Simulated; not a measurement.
Ionisation ladder of californium, from Cf LXVII to Cf LXXXVIII. Each ion is in the ground configuration listed by NIST, and IE = E(next ion) - E(this ion). Calculated with a radial shooting solver on a logarithmic mesh with Libxc functionals: scalar-relativistic Kohn-Sham, exchange-only LDA, spin-polarised, spherical densities, point nucleus; open shells are filled with parallel spins first (spin-orbit coupling, left out, can overturn this in heavy ions).

species,configuration,E (hartree),"IE, Delta-SCF (eV)",-e(HOMO) (eV),HOMO,<r> HOMO (bohr),"IE, NIST (eV)",kind,error (eV)
Cf LXVII,[Ar] 3d10 4s2 4p2,-29043.6255,4782.5,4745.3,4p up,0.274,5100,theory,-317.5
Cf LXVIII,[Ar] 3d10 4s2 4p1,-28867.8723,4863.1,4826.5,4p up,0.273,5190,theory,-326.9
Cf LXIX,[Ar] 3d10 4s2,-28689.1579,5461.6,5424.7,4s,0.259,5430,theory,+31.6
Cf LXX,[Ar] 3d10 4s1,-28488.4462,5555.5,5518.2,4s up,0.258,5520,theory,+35.5
Cf LXXI,[Ar] 3d10,-28284.2863,8831.1,8745.7,3d,0.123,8730,theory,+101.1
Cf LXXII,[Ar] 3d9,-27959.7501,9014.9,8929.0,3d down,0.123,8900,theory,+114.9
Cf LXXIII,[Ar] 3d8,-27628.4602,9199.5,9113.2,3d down,0.122,9090,theory,+109.5
Cf LXXIV,[Ar] 3d7,-27290.3852,9384.8,9298.2,3d down,0.122,9290,theory,+94.8
Cf LXXV,[Ar] 3d6,-26945.5005,9570.5,9483.8,3d down,0.121,9480,theory,+90.5
Cf LXXVI,[Ar] 3d5,-26593.7916,9809.3,9719.7,3d up,0.120,9660,theory,+149.3
Cf LXXVII,[Ar] 3d4,-26233.3053,10001.4,9911.3,3d up,0.119,10140,theory,-138.6
Cf LXXVIII,[Ar] 3d3,-25865.7618,10194.2,10103.7,3d up,0.119,10330,theory,-135.8
Cf LXXIX,[Ar] 3d2,-25491.1306,10387.7,10296.9,3d up,0.118,10550,theory,-162.3
Cf LXXX,[Ar] 3d1,-25109.3884,10581.6,10490.6,3d up,0.118,10740,theory,-158.4
Cf LXXXI,[Ar],-24720.5218,11655.6,11578.2,3p,0.131,11300,theory,+355.6
Cf LXXXII,[Ne] 3s2 3p5,-24292.1877,11828.0,11750.9,3p down,0.130,11470,theory,+358.0
Cf LXXXIII,[Ne] 3s2 3p4,-23857.5183,11997.5,11921.8,3p down,0.130,11650,theory,+347.5
Cf LXXXIV,[Ne] 3s2 3p3,-23416.6197,12218.9,12138.6,3p up,0.129,11820,theory,+398.9
Cf LXXXV,[Ne] 3s2 3p2,-22967.5827,12394.4,12314.4,3p up,0.129,13450,theory,-1055.6
Cf LXXXVI,[Ne] 3s2 3p1,-22512.0951,12567.1,12488.4,3p up,0.128,13660,theory,-1092.9
Cf LXXXVII,[Ne] 3s2,-22050.2635,14147.6,14073.8,3s,0.125,14080,theory,+67.6
Cf LXXXVIII,[Ne] 3s1,-21530.3485,14344.6,14269.5,3s up,0.125,14280,theory,+64.6

Reference values: NIST Atomic Spectra Database (exp. = measured, semi-emp. = semi-empirical, theory = theoretical value adopted there). The ionisation energy per charge of the ion left behind rises most, in proportion, at Cf LXXI ([Ar] 3d10), from 79.364 to 124.38 eV. Open shells are spherical and high-spin; term and fine-structure splittings are not resolved. Spin-orbit splitting is averaged out at the scalar-relativistic level.

Time and hardware: 23 timed runs behind this took 0.1 to 0.19 s of wall time each (median 0.14 s), on one thread (processor not recorded).
